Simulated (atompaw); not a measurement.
**PBEsol PAW (atompaw) dataset for Cm (Z = 96), scalar-relativistic all-electron reference.**

Cm, PAW, made with atompaw 4.2.0.5 (PBEsol, scalar-relativistic). Core [Rn] 5f7, reference 6d1 7s2 7p0. Waves: 7s (bound): rc 3.00 bohr; 7s channel at 1.6 Ry: rc 3.00 bohr; 7p (bound, empty): rc 3.00 bohr; 7p channel at 1.1 Ry: rc 3.00 bohr; 6d (bound): rc 3.00 bohr; 6d channel at 4.5 Ry: rc 3.00 bohr. Local part: bessel scheme, radius 2.90 bohr. Core correction: smooth core density matched at 2.25 bohr. Augmentation charge: sinc compensation charge, radius 2.55 bohr; PAW radius 3.00 bohr; waves and projectors: custom polynom2 7 10 vanderbiltortho.

All-electron outer shells of the reference configuration (PBEsol, scalar-relativistic, ld1.x):

```tsv
shell	level (eV)	outermost node (bohr)	outermost maximum (bohr)
6p	-25.98	0.82	1.49
5f	-6.81	0.40	0.91
7s	-4.56	1.60	3.23
6d	-2.03	0.98	2.25
7p	-1.08	2.06	4.76
```

What the tests gave:

| Property | Result |
| --- | --- |
| Cutoffs needed | 10 Ry and 21 Ry (the cutoffs (Ry, on a coarse ladder) from which the occupation-weighted sum of valence levels, in a spherical-Bessel basis at the reference potential, stays within 10 and 1 mRy of its value at 400 Ry) |
| Ghost test | ghost state, extra bound levels that the all-electron valence spectrum of the same l lacks: p at -17.9 eV; a true bound ghost makes a file unfit for plane-wave use (spherical-Bessel basis up to 400 Ry, 20 bohr box) |
| Lowest eigenvalue of the overlap operator | 0.40 (s channel) |
| Overlap eigenvalues printed by atompaw (projector basis) | 0.0136, 0.482, 1.11, 35.7, 5.96e+03, 4.05e+06 |
| Share of each valence orbital outside the PAW sphere | 7s 71 %, 7p 94 %, 6d 46 % |

Generation and tests took about 15 s on one core of a shared server CPU.
